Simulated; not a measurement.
Reactions of AlH5O2Si, SMILES `O[SiH](O)[AlH2]`.

Computed with an electronic-structure code on PBE0-D4/def2-TZVP structures; ΔE is electronic, products minus reactants. CCSD(T)/CBS is the MP2 limit (def2-TZVPP, def2-QZVPP) plus CCSD(T) − MP2 in def2-TZVPP, frozen cores. This one scheme is used for every species, atoms too. Double bonds are as drawn, so ΔE can hold a change between cis and trans. Functionals use def2-TZVPP. Open shells (•) are unrestricted, without spin–orbit coupling. Spin–orbit coupling would lower the free atoms: a little for Al, O, Si. def2 core potentials past Kr. For Ge, Te outer-core shells are correlated without core-valence functions, so the limit isn't a true one: a few kJ/mol of doubt a bond, and 10 to 20 or more in all where bonds break to atoms. Scalar relativity is left out up to krypton. One conformer a species, not always the lowest. Close contacts that the SMILES don't draw, and that count in the energies: S···Al 2.49 Å in `O[SiH]([AlH2])S`; Al···Te 2.86 Å in `O=C[Te][SiH2][AlH2]`; Al···F 2.01 Å in `FC[SiH2][NH][AlH2]`.

| reaction | ωB97X-V (kJ/mol) | CCSD(T)/CBS(def2) (kJ/mol) |
| --- | --- | --- |
| `O[SiH](O)[AlH2]` + `[SiH3][GeH3]` → `[AlH2][SiH2][GeH3]` + `O[SiH2]O` | -35 | -39 |
| `O[SiH](O)[AlH2]` → `[AlH3]` + `O[Si]O` | 113 | 108 |
| `O[SiH](O)[AlH2]` + H₂ → `O[SiH2][AlH2]` + H₂O | 76 | 76 |
| `O[SiH](O)[AlH2]` + `[SiH3]OCCS` → `O[SiH]([AlH2])S` + `OCCO[SiH3]` | 42 | 47 |
| `O[SiH](O)[AlH2]` → Al• + 5 H• + 2 O• + Si• | 2944 | 2951 |
| `O[SiH](O)[AlH2]` + `O=C[Te][SiH3]` → `O=C[Te][SiH2][AlH2]` + `O[SiH2]O` | -50 | -60 |
| `O[SiH](O)[AlH2]` + `FCCF` → `O[SiH]([AlH2])CF` + `OCF` | 140 | 146 |
| `O[SiH](O)[AlH2]` + `C/C=C/CF` → `O[SiH](O)CF` + `C/C=[CH]/[AlH2]` | -42 | -46 |
| `O[SiH](O)[AlH2]` + `N[SiH2]CF` → `FC[SiH2][NH][AlH2]` + `O[SiH2]O` | -155 | -161 |
| `O[SiH](O)[AlH2]` → `[OH][AlH2]` + `O[SiH]` | 138 | 128 |

Largest T1 diagnostic: 0.018, for Al•.

Wall times of runs on species here (2 to 13 atoms): PBE0-D4/def2-TZVPP single point (24 runs), 0.05 to 5.5 s each; CCSD(T)/def2-QZVPP single point (6 runs), 0.15 s to 2.1 min each; wB97X-V/def2-TZVPP single point (24 runs), 0.15 to 14 s each; PBE0-D4/def2-TZVP relaxation (24 runs), 0.15 to 99 s each; PBE0-D4/def2-TZVP vibrational analysis (19 runs), 0.15 s to 4.7 min each; CCSD(T)/def2-TZVPP single point (24 runs), 0.1 s to 5.9 min each. They ran on 2 to 4 threads of various AMD EPYC and Arm Neoverse processors (where recorded). Some hosts were shared with other jobs. The program was a development build.
